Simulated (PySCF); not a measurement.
**A survey of 17O NMR shifts**

- GFN2-xTB geometry
- σ from GIAO-PBE0/pcSseg-1
- program: PySCF
- no solvent, rapidly exchanging positions averaged, single conformer, non-relativistic Hamiltonian

Shieldings were converted by a linear fit to measured shifts: 17O: δ = 266.70 − 0.911σ (rms 10.7 ppm, 155 shifts, 12.2 ppm with the 3 outliers that the fit left out vs liquid water, solution or neat liquid). Occasional misses reach two or three times the rms, and more in compound classes unlike the fitted ones.

Problem. Give the 17O shifts of `Cc1cc(C)c(C(=O)Cl)o1`, `C=CC[Si](F)(OC)OC`, `C/C(=C/CO)O[SiH2]CF`, `O=c1cccccc1`, `COC[C@@H]1CCO[Si@H]1F`.

Solution. 
```tsv
compound	environment	δ (ppm)
[CH3:1][c:2]1[cH:3][c:4]([CH3:5])[c:6]([C:7](=[O:8])[Cl:9])[o:10]1	O8: carbonyl oxygen	437.1
[CH3:1][c:2]1[cH:3][c:4]([CH3:5])[c:6]([C:7](=[O:8])[Cl:9])[o:10]1	O10: aromatic ring oxygen	249.2
C=CC[Si](F)(OC)OC	oxygen bonded to C, Si (×2)	-9.9
[CH3:1]/[C:2](=[CH:3]/[CH2:4][OH:5])[O:6][SiH2:7][CH2:8][F:9]	O6: oxygen bonded to C, Si	50.8
[CH3:1]/[C:2](=[CH:3]/[CH2:4][OH:5])[O:6][SiH2:7][CH2:8][F:9]	O5: alcohol oxygen	-3.7
O=c1cccccc1	carbonyl oxygen	519.3
[CH3:1][O:2][CH2:3][C@@H:4]1[CH2:5][CH2:6][O:7][Si@H:8]1[F:9]	O7: oxygen bonded to C, Si, in a 5-membered ring	32.4
[CH3:1][O:2][CH2:3][C@@H:4]1[CH2:5][CH2:6][O:7][Si@H:8]1[F:9]	O2: ether oxygen	-8.2
```

Problem. Order these by 17O shift, lowest first.
A. C=C1C[C@H](F)C(=C(F)F)O1
B. C=C1C[C@H]1C(=O)C(F)(F)F
C. CO[Si@@H](P)CCl

Solution. C (-26.9 ppm, oxygen bonded to C, Si), A (122.7 ppm, ether oxygen), B (519.4 ppm, ketone oxygen).

Timing: 8 timed runs behind this (PBE0/pcSseg-1 NMR shielding; inputs of 14 to 20 atoms) needed 17 s to 1.9 min of wall time each (median 46 s), on one thread of Arm Neoverse V1 or Arm Neoverse V2 (where recorded). Some hosts were shared with other jobs, which can slow a run.
